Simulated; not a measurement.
Reactions of C$_{3}$H$_{6}$Ge (`[GeH3][C]1=CC1`).

Isolated molecules relaxed with PBE0-D4/def2-TZVP; ΔE leaves out vibrations. CCSD(T)/CBS adds triple-zeta CCSD(T) − MP2 to the extrapolated MP2 energy (def2 sets, frozen cores). This one scheme is used for every species, atoms too. Functionals use def2-TZVPP. No spin–orbit coupling; open shells (•) take unrestricted orbitals. Spin–orbit coupling would lower the free atoms: a little for C; clearly for Ge. Bonds to Ge are less sure, by a few kJ/mol each and by 10 to 20 or more in all where they break to atoms, as the def2 sets lack core-valence functions. Scalar relativity is left out up to krypton. One conformer a species, not always the lowest. Close contacts that the SMILES don't draw, and that count in the energies: O···B 1.68 Å in `BCO`.

| reaction | CCSD/CBS(def2) (kJ/mol) | MP2/CBS(def2) (kJ/mol) | ωB97X-V (kJ/mol) |
| --- | --- | --- | --- |
| `[GeH3][C]1=CC1` → 3 C• + Ge• + 6 H• | 3568 | 3670 | 3639 |
| `[GeH3][C]1=CC1` + `BCO` → `B[CH](O)[GeH3]` + `C1=CC1` | 15 | 18 | 19 |
| `[GeH3][C]1=CC1` + `N[SiH2][SiH3]` → `[SiH3][SiH2][NH][GeH3]` + `C1=CC1` | -1 | 1 | -1 |
| `[GeH3][C]1=CC1` + H₂ → `C1=CC1` + GeH₄ | -14 | 0 | -15 |
| `[GeH3][C]1=CC1` + `O[SiH](O)F` → `O[SiH](F)[O][GeH3]` + `C1=CC1` | -31 | -25 | -34 |
| `[GeH3][C]1=CC1` + `NB(O)F` → `NB(F)[O][GeH3]` + `C1=CC1` | -26 | -22 | -31 |
| `[GeH3][C]1=CC1` + `F[SiH2][AlH2]` → `F[SiH]([AlH2])[GeH3]` + `C1=CC1` | -8 | -2 | -9 |
| `[GeH3][C]1=CC1` → `C1=CC1` + `[GeH2]` | 174 | 199 | 183 |
| `[GeH3][C]1=CC1` + CH₃OH → `COC1=CC1` + GeH₄ | 60 | 64 | 44 |
| `[GeH3][C]1=CC1` + `BC(=C)O` → `BC(=C)[O][GeH3]` + `C1=CC1` | -8 | -6 | -11 |

(1) Give the CCSD(T)/CBS values in the same order. (Best estimate.)

Largest T1 diagnostic: 0.013, for `BC(=C)[O][GeH3]`.

Results:

(1) The calculation gave: 3626, 14, 0, -9, -28, -25, -8, 180, 59, -8 kJ/mol.

Wall-clock times of runs on species here (2 to 13 atoms): PBE0-D4/def2-TZVPP single point (19 runs), 0.05 to 15 s each on 2 to 4 threads; wB97X-V/def2-TZVPP single point (19 runs), 0.15 to 32 s each on 2 to 4 threads; CCSD(T)/def2-TZVPP single point (19 runs), 0.1 s to 3.6 min each on 2 to 4 threads, plus one NVIDIA H100 GPU for 2 of the runs; PBE0-D4/def2-TZVP vibrational analysis (14 runs), 0.15 s to 6.5 min each on 2 to 4 threads. They ran on various AMD EPYC, Arm Neoverse and Intel Xeon processors (where recorded). Some hosts and some GPUs were shared, so the times are rough. The program was a development build.
